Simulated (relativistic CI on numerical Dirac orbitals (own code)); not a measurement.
# Slater and spin-orbit integrals, Mt LXXXVI

These numbers are calculated, not measured: Dirac-Coulomb-Breit CI, KLI orbitals optimised for each configuration, a model potential for QED, unscaled Slater integrals (own radial code, finite nucleus).

Slater integrals F^k, G^k are unscaled and averaged over j, outside the closed core [Ne]; ζ comes from projecting the Hamiltonian with its Breit term on Σ l·s of the shell.

- 3s²3p⁶3d⁶: F^2(3d,3d) = 961880, F^4(3d,3d) = 620930, ζ(3d) = 1.4029e+06 cm⁻¹; <r>(3d) = 0.1059, <r^2>(3d) = 0.013 (bohr units).
- 3s²3p⁵3d⁷: ζ(3p) = 1.2898e+07, F^2(3d,3d) = 961270, F^4(3d,3d) = 620510, F^2(3p,3d) = 844740, G^1(3p,3d) = 904970, G^3(3p,3d) = 598780, ζ(3d) = 1.397e+06 cm⁻¹; <r>(3p) = 0.114, <r^2>(3p) = 0.0153, <r>(3d) = 0.106, <r^2>(3d) = 0.01301 (bohr units).
- 3s²3p⁴3d⁸: F^2(3p,3p) = 823500, ζ(3p) = 1.2899e+07, F^2(3d,3d) = 960640, F^4(3d,3d) = 620080, F^2(3p,3d) = 844480, G^1(3p,3d) = 905050, G^3(3p,3d) = 598720, ζ(3d) = 1.3911e+06 cm⁻¹; <r>(3p) = 0.1141, <r^2>(3p) = 0.01531, <r>(3d) = 0.106, <r^2>(3d) = 0.01303 (bohr units).

(1) Give the Racah parameters of the d shell in 3s²3p⁶3d⁶.

Averages of the first 10 configurations, taken without configuration mixing, which lowers the lowest level and can move excited configurations by several eV; other configurations of the list can lie among them:

| Configuration | Parity | States | Average energy above the lowest level (eV) |
| --- | --- | --- | --- |
| 3s²3p⁶3d⁶ | even | 210 | 710.9 |
| 3s²3p⁵3d⁷ | odd | 720 | 2351.5 |
| 3s²3p⁴3d⁸ | even | 675 | 4005.9 |
| 3s3p⁶3d⁷ | even | 240 | 4391.4 |
| 3p⁶3d⁸ | even | 45 | 8090.9 |
| 3s3p⁵3d⁸ | odd | 540 | 6029.1 |
| 3s²3p⁶3d⁵4s | even | 504 | 4978.3 |
| 3s²3p⁶3d⁵4p | odd | 1512 | 5759.9 |
| 3s²3p⁴3d⁷4s | even | 3600 | 8246.0 |
| 3s²3p⁶3d⁵4d | even | 2520 | 6400.6 |

## Answers

(1) B = F²/49 − 5F⁴/441 = 12590 cm⁻¹ and C = 35F⁴/441 = 49280 cm⁻¹.

The run behind this took 1.3 s (wall time) on one thread (processor not recorded).
